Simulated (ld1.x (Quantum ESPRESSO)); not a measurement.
Transferability test, PAW potential for Mg

- Element: Mg
- Generator: ld1.x (Quantum ESPRESSO) 7.5
- Type: PAW
- Functional: LDA (PZ)
- Relativity: scalar-relativistic
- Frozen core: [Ne]
- Valence charge: 2
- Reference configuration: 3s2 3p0
- Partial waves: 3s (bound): rcut 2.10, rcutus 2.30 bohr; 3s channel at 4.35 Ry: rcut 2.10, rcutus 2.30 bohr; 3p (bound, empty): rcut 3.20, rcutus 4.40 bohr; 3p channel at 0.65 Ry: rcut 3.20, rcutus 4.40 bohr
- Local potential: all-electron potential smoothed inside 3.85 bohr (lloc = -2)
- Core correction: a·sin(br)/r model core inside 2.35 bohr
- Augmentation charge: PSQ, inside the norm-conserving radii

Energies are relative to the spin-unpolarised reference configuration 3s2 3p0; without spin polarisation the order of configurations can differ from experiment. Not all tests gave a result: test run stopped at test 5 of 7 (negative rho).

Its overlap operator is not positive definite in a basis up to 400 Ry (lowest eigenvalue s -0.01), so the file is unfit for use: the generalised eigenproblem breaks down once the basis is large enough, and its test numbers describe a broken file.

```csv
valence configuration,charge,ΔE all-electron (eV),error AE − PS (meV)
3s1 3p0,+1,8.074,-8.7
3s1.5 3p0,+0.5,3.192,-1.5
3s1 3p1,0,3.523,-2.5
3s0 3p1,+1,12.465,-21
```

Levels in the configuration 3s1.5 3p0:

| level | all-electron (eV) | pseudo (eV) |
| --- | --- | --- |
| 3s | -8.032 | -8.039 |

The ghost test of this file was not conclusive.

The run behind this took 0.79 s of wall time on one thread (processor not recorded).
